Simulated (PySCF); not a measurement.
Acetic acid protonated at its hydroxyl oxygen, CH3C(=O)OH2+ (C2H5O2, charge +1, singlet), at a generated, unrelaxed geometry: a proton is added to the frame of the neutral acid. Protonation at the carbonyl oxygen gives the more stable ion.

PySCF was given this input:
```python
from pyscf import gto, scf, dft

mol = gto.M(
    atom='''
C    -0.07943100    0.61048000   -0.06917100
O     0.08695300    1.81600400   -0.06917100
O    -1.31588000    0.04088400   -0.06917100
H    -1.94707700    0.78950200   -0.06917100
C     0.99434500   -0.43682800   -0.06917100
H     1.96875800    0.04778500   -0.06917100
H     0.88923000   -1.07243300    0.81257600
H     0.88923000   -1.07243300   -0.95091800
H    -1.48613000   -0.72296300    0.55336600
''',
    basis='sto-3g',
    charge=1,
    verbose=4,
)

mf = dft.RKS(mol)
mf.xc = 'pbe'
mf.kernel()
```

What does this run give for the Mulliken (on the basis functions themselves) charges in atom order, number of basis functions, HOMO-LUMO gap, total energy, HOMO energy?


```
Quantity                                                                                                                                        Result
------------------------------------------------------------------  ----------------------------------------------------------------------------------
Mulliken (on the basis functions themselves) charges in atom order  C1 0.28, O2 -0.06, O3 -0.16, H4 0.39, C5 -0.27, H6 0.16, H7 0.13, H8 0.15, H9 0.40
number of basis functions                                                                                                                           25
HOMO-LUMO gap                                                                                                                                  4.78 eV
total energy                                                                                                                            -226.091537 Ha
HOMO energy                                                                                                                                  -10.91 eV
```
